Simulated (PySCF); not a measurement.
## C9H12O9S3: Orbital levels and atomic charges

System: C9H12O9S3 (non-ionic photoacid generator), SMILES CS(=O)(=O)Oc1cccc(OS(C)(=O)=O)c1OS(C)(=O)=O.

Cartesian coordinates (Å):
```
  1 C     2.8480    0.2530    3.4191
  2 S     1.4077    0.2600    2.3336
  3 O     0.6145   -0.8981    2.5716
  4 O     0.8108    1.5516    2.4492
  5 O     2.2878    0.0255    0.9782
  6 C     1.7550   -0.6177   -0.0965
  7 C     2.5292   -1.4757   -0.8673
  8 C     1.9715   -2.0812   -1.9806
  9 C     0.6510   -1.8596   -2.3326
 10 C    -0.1263   -1.0019   -1.5647
 11 O    -1.4142   -0.7312   -1.9119
 12 S    -2.5683   -0.5529   -0.7705
 13 C    -3.8975   -1.1267   -1.8462
 14 O    -2.3383   -1.5021    0.2655
 15 O    -2.8706    0.7990   -0.4259
 16 C     0.4227   -0.4029   -0.4352
 17 O    -0.3275    0.4737    0.2960
 18 S    -0.1627    2.0036   -0.3167
 19 C    -1.2159    2.9118    0.7943
 20 O     1.2106    2.3805   -0.1940
 21 O    -0.6606    1.9958   -1.6565
 22 H     3.5412    0.9760    3.0137
 23 H     2.5219    0.5470    4.4078
 24 H     3.2692   -0.7424    3.4270
 25 H     3.5606   -1.6362   -0.5993
 26 H     2.5764   -2.7411   -2.5826
 27 H     0.2188   -2.3185   -3.2067
 28 H    -4.8363   -0.9582   -1.3358
 29 H    -3.7478   -2.1776   -2.0498
 30 H    -3.8398   -0.5339   -2.7480
 31 H    -2.1974    2.4705    0.6859
 32 H    -0.7950    2.7565    1.7785
 33 H    -1.1991    3.9533    0.5005
```

Method: CAM-B3LYP/def2-SVP, gas phase, PySCF, fitting set def2-universal-JFIT up to Ne and JKFIT beyond, grid level 1.

(1) Give the orbital energies near the gap.

(2) Give the partial charges of the non-hydrogen atoms.

Results:

(1) 
| orbital | eV |
| --- | --- |
| HOMO-4 | -10.14 |
| HOMO-3 | -10.03 |
| HOMO-2 | -9.46 |
| HOMO-1 | -8.67 |
| HOMO | -8.49 |
| LUMO | 0.33 |
| LUMO+1 | 0.59 |
| LUMO+2 | 2.19 |
| LUMO+3 | 2.45 |

(2) 
```json
{"atom": "C1", "Mulliken": "-0.03", "IAO": "-0.59", "Hirshfeld": "-0.11"}
{"atom": "S2", "Mulliken": "0.93", "IAO": "2.17", "Hirshfeld": "0.61"}
{"atom": "O3", "Mulliken": "-0.42", "IAO": "-0.85", "Hirshfeld": "-0.31"}
{"atom": "O4", "Mulliken": "-0.44", "IAO": "-0.86", "Hirshfeld": "-0.28"}
{"atom": "O5", "Mulliken": "-0.39", "IAO": "-0.54", "Hirshfeld": "-0.11"}
{"atom": "C6", "Mulliken": "0.26", "IAO": "0.20", "Hirshfeld": "0.06"}
{"atom": "C7", "Mulliken": "-0.04", "IAO": "-0.17", "Hirshfeld": "-0.06"}
{"atom": "C8", "Mulliken": "0.04", "IAO": "-0.12", "Hirshfeld": "-0.03"}
{"atom": "C9", "Mulliken": "-0.04", "IAO": "-0.17", "Hirshfeld": "-0.06"}
{"atom": "C10", "Mulliken": "0.26", "IAO": "0.20", "Hirshfeld": "0.06"}
{"atom": "O11", "Mulliken": "-0.39", "IAO": "-0.54", "Hirshfeld": "-0.11"}
{"atom": "S12", "Mulliken": "0.92", "IAO": "2.17", "Hirshfeld": "0.60"}
{"atom": "C13", "Mulliken": "-0.03", "IAO": "-0.59", "Hirshfeld": "-0.11"}
{"atom": "O14", "Mulliken": "-0.42", "IAO": "-0.85", "Hirshfeld": "-0.31"}
{"atom": "O15", "Mulliken": "-0.44", "IAO": "-0.86", "Hirshfeld": "-0.28"}
{"atom": "C16", "Mulliken": "0.02", "IAO": "0.10", "Hirshfeld": "0.02"}
{"atom": "O17", "Mulliken": "-0.42", "IAO": "-0.56", "Hirshfeld": "-0.12"}
{"atom": "S18", "Mulliken": "0.88", "IAO": "2.15", "Hirshfeld": "0.60"}
{"atom": "C19", "Mulliken": "-0.01", "IAO": "-0.60", "Hirshfeld": "-0.11"}
{"atom": "O20", "Mulliken": "-0.44", "IAO": "-0.87", "Hirshfeld": "-0.33"}
{"atom": "O21", "Mulliken": "-0.44", "IAO": "-0.87", "Hirshfeld": "-0.33"}
```

Time and hardware: the PySCF run behind this (33 atoms in its input) needed 1.9 min of wall time on 2 threads of Arm Neoverse V2, with a peak memory of 1.6 GiB. The host was shared with other jobs.
